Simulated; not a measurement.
One change: `FC1C=C1[SiH3]` becomes `CC1(F)C=C1[SiH3]`.

PBE0-D4/def2-TZVP geometries, multiplicity 1.

| property | `FC1C=C1[SiH3]` |
| --- | --- |
| HOMO energy (B3LYP/def2-TZVPP) / eV | -7.93 |
| LUMO energy (ωB97M-V/def2-TZVPP) / eV | 1.19 |
| size of the dipole moment (PBE/def2-TZVPP) / D | 1.93 |
| HOMO energy (PBE/def2-TZVPP) / eV | -6.73 |
| HOMO–LUMO gap (PBE0/def2-TZVPP) / eV | 7.22 |
| size of the dipole moment (ωB97M-V/def2-TZVPP) / D | 2.10 |

**Question.** Give the same properties after the change, and the shifts. (An estimate is asked.)

**Answer.** The program gave:
| property | `CC1(F)C=C1[SiH3]` | shift |
| --- | --- | --- |
| HOMO energy (B3LYP/def2-TZVPP) / eV | -7.64 | 0.29 |
| LUMO energy (ωB97M-V/def2-TZVPP) / eV | 1.25 | 0.06 |
| size of the dipole moment (PBE/def2-TZVPP) / D | 1.85 | -0.08 |
| HOMO energy (PBE/def2-TZVPP) / eV | -6.48 | 0.25 |
| HOMO–LUMO gap (PBE0/def2-TZVPP) / eV | 6.99 | -0.23 |
| size of the dipole moment (ωB97M-V/def2-TZVPP) / D | 2.01 | -0.09 |

With PBE0 the HOMO rises by 0.31 eV and the LUMO rises by 0.08 eV, so the gap narrows by about 0.23 eV. PBE moves the HOMO by 0.25 eV and ωB97M-V by 0.33 eV. Dipoles are sizes alone; their direction can turn.

B3LYP here is the variant with VWN-RPA as its local correlation; programs differ in this.

Positive LUMOs are unbound, so they and the gaps depend on the basis.

Wall-clock times of runs on species here (10 to 13 atoms): PBE0-D4/def2-TZVPP single point (2 runs), 2.3 to 4.8 s each; wB97M-V/def2-TZVPP single point (2 runs), 9 to 13 s each; PBE0-D4/def2-TZVP relaxation (2 runs), 28 to 48 s each. They ran on 4 threads of Arm Neoverse V2 or Intel Xeon at 2.6 GHz. The hosts were shared with other jobs. The program was a development build.
